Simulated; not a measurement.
The gradient vanishes at this geometry of AlBBr2.

```xyz
4

Al    -1.8029     0.0000    -1.1256
B     -0.0660     0.0000     0.2621
Br     1.2802     0.0000    -1.1974
Br     0.5885     0.0000     2.0608
```
Charge 0, spin multiplicity 1.

Q: A frequency calculation with PBE-D3(BJ)/def2-TZVP, restricted follows. What does it show?

A: Minimum. Harmonic wavenumbers (cm⁻¹): 43, 147, 168, 255, 574, 792. The finite-difference Hessian keeps the D3 coordination weights fixed.
